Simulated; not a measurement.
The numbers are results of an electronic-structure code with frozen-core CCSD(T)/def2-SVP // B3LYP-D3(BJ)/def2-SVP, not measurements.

Input:
```yaml
crystal:
  periodic: [false, false, false]
  atoms:
    - { symbol: Si, position_ang: [0.211166, -0.571227, -0.351753] }
    - { symbol: Si, position_ang: [0.102806, -2.60802, -2.368262] }
    - { symbol: Si, position_ang: [-1.856989, -0.527494, -2.342969] }
    - { symbol: Si, position_ang: [-1.881119, -2.536992, -0.311822] }
    - { symbol: O, position_ang: [1.026967, -1.621313, -1.380731] }
    - { symbol: O, position_ang: [-0.804467, 0.320454, -1.356971] }
    - { symbol: O, position_ang: [-0.826964, -1.554509, 0.538576] }
    - { symbol: O, position_ang: [-2.746605, -1.507499, -1.313243] }
    - { symbol: O, position_ang: [-0.91637, -3.449318, -1.336224] }
    - { symbol: O, position_ang: [-0.893959, -1.573202, -3.232607] }
    - { symbol: H, position_ang: [0.905252, -3.483364, -3.225099] }
    - { symbol: H, position_ang: [-2.693045, 0.336476, -3.179121] }
    - { symbol: H, position_ang: [-2.737031, -3.354449, 0.550631] }
    - { symbol: C, position_ang: [1.290342, 0.483871, 0.700705] }
    - { symbol: C, position_ang: [0.485286, 1.48081, 1.562152] }
    - { symbol: C, position_ang: [1.36809, 2.340036, 2.42147] }
    - { symbol: C, position_ang: [1.453222, 3.670388, 2.347878] }
    - { symbol: H, position_ang: [1.994702, 1.022677, 0.044633] }
    - { symbol: H, position_ang: [1.901329, -0.180384, 1.336342] }
    - { symbol: H, position_ang: [-0.136487, 2.116661, 0.911215] }
    - { symbol: H, position_ang: [-0.211531, 0.911611, 2.203546] }
    - { symbol: H, position_ang: [1.992875, 1.803836, 3.148368] }
    - { symbol: H, position_ang: [2.122577, 4.239143, 2.998653] }
    - { symbol: H, position_ang: [0.849754, 4.241811, 1.634532] }
basis:
  gaussian: { orbitals: def2-SVP }
correlation:
  method: ccsd_t
```

Output:

```
Functional definition: HF
2524 factors; integrals over basis functions are off by at most 1.3e-3 eV
mean field evaluation 1: about -47933.9276 eV, gradient 7.3e1 eV
mean field evaluation 2: about -47933.9373 eV, gradient 7.3e1 eV
mean field evaluation 4: about -47945.0466 eV, gradient 5.4e0 eV
mean field evaluation 8: about -47945.1392 eV, gradient 2.0e-4 eV
mean field evaluation 16: about -47945.1277 eV, gradient 2.2e-1 eV
mean field -47945.13917452 eV, -1761.9513662810 hartree, gradient 1.4e-6 eV, S^2 0.000000; 0 other end points of the search recorded, 0 dependent functions left out
30 core orbitals not correlated
reference -47945.13917452 eV, -1761.9513662810 hartree; 39, 39 occupied and 193, 193 virtual orbitals, 2524 factors
second order -53.67790424 eV of doubles, -0.00000000 eV of singles
cycle   1  -54.13435083 eV  change   -4.6e-1 eV  update   1.7e-1
cycle   2  -55.51448196 eV  change    -1.4e0 eV  update   5.0e-2
cycle   3  -55.86349423 eV  change   -3.5e-1 eV  update   2.5e-2
cycle   4  -55.84507170 eV  change    1.8e-2 eV  update   5.3e-3
cycle   5  -55.84429915 eV  change    7.7e-4 eV  update   2.1e-3
cycle   6  -55.84576410 eV  change   -1.5e-3 eV  update   5.9e-4
cycle   7  -55.84546726 eV  change    3.0e-4 eV  update   2.1e-4
cycle   8  -55.84533398 eV  change    1.3e-4 eV  update   5.9e-5
cycle   9  -55.84533668 eV  change   -2.7e-6 eV  update   1.9e-5
perturbative correction -1.63549385 eV, -0.0601032904 hartree
Total energy: -48002.62000505 eV, -1764.0637478410 hartree
```

Cost: roughly 50 core-minutes.
